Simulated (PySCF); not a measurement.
C3H4F2Si, SMILES FC(F)C#C[SiH3]. Atoms are numbered in the order given.

```xyz
10

F      2.3526     0.8130    -0.4902
C      1.6702    -0.3693    -0.4064
F      2.2015    -1.0959     0.6233
C      0.2411    -0.1222    -0.1768
C     -0.9657     0.0588    -0.0304
Si    -2.7677     0.3440     0.2142
H      1.8387    -0.9350    -1.3534
H     -3.5226    -0.2443    -0.9427
H     -3.0271     1.8207     0.2898
H     -3.2021    -0.3159     1.4906
```

Coordinates come from a PBE-D3(BJ)/def2-SVP optimisation. The structure was generated by enumeration, and PubChem lists no compound with its InChIKey, so it may never have been made.

The numbers are results of PySCF with HF/def2-TZVP, not measurements.

Atomic charges (e):

```csv
atom,Löwdin,meta-Löwdin,Mulliken
F1,0.10,-0.33,-0.26
C2,___,0.57,0.36
F3,0.10,-0.33,-0.26
C4,___,-0.06,-0.26
C5,___,-0.30,-0.03
Si6,0.35,0.68,0.44
H7,0.14,0.13,0.11
H8,-0.04,-0.12,-0.04
H9,-0.04,-0.12,-0.03
H10,-0.04,-0.12,-0.03
```

Task: Complete the blanks. (Estimate from the structure and the level; the computed values follow.)

Result: 
- C2, Löwdin: -0.34
- C4, Löwdin: -0.05
- C5, Löwdin: -0.17

Computed Mayer and Wiberg (Löwdin basis) orders of the bonds:
| bond | Mayer | Wiberg |
|---|---|---|
| F1–C2 | 1.01 | 1.65 |
| C2–F3 | 1.01 | 1.65 |
| C2–C4 | 1.17 | 1.22 |
| C4–C5 | 2.66 | 2.82 |
| C5–Si6 | 0.82 | 1.16 |
| C2–H7 | 1.01 | 0.86 |
| Si6–H8 | 0.96 | 0.95 |
| Si6–H9 | 0.97 | 0.95 |
| Si6–H10 | 0.97 | 0.95 |
